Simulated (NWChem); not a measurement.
Molecule: CH$_{5}$AlCl$_{2}$O; SMILES of its parts CO.[Cl][AlH][Cl]

```xyz
10

Al    -0.2132     0.2376     0.5961
H     -0.4605     0.1468     2.1481
Cl     0.4259     2.1032    -0.2493
Cl    -1.4522    -0.9456    -0.6752
C      1.7741    -1.9544    -0.0945
O      1.5294    -0.5871     0.2475
H      1.3311    -2.1967    -1.0705
H      1.3001    -2.5680     0.6805
H      2.8563    -2.1403    -0.0919
H      2.0164     0.0337    -0.3186
```
Atoms are numbered in this order, from 1.

Results from NWChem. Geometry: optimised at PBE0/def2-SVP. Isolated, static molecule.

GIAO at KT2/pcSseg-1: principal shieldings of C5 are 98.5, 107.0, 180.1 ppm; an isolated tetramethylsilane molecule has σ = 183.2 ppm at the same levels.

Problem. Find the isotropic 13C shift, its principal values, the span and the skew.

Solution. 
1. σ(iso) = one third of the sum = 128.5 ppm.
2. δ = σ(reference) − σ = 54.7 ppm against tetramethylsilane.
3. δ11, δ22, δ33 = 84.7, 76.2, 3.1 ppm.
4. Span Ω = δ11 − δ33 = 81.6 ppm; skew κ = 3(δ22 − δ(iso))/Ω = 0.79.
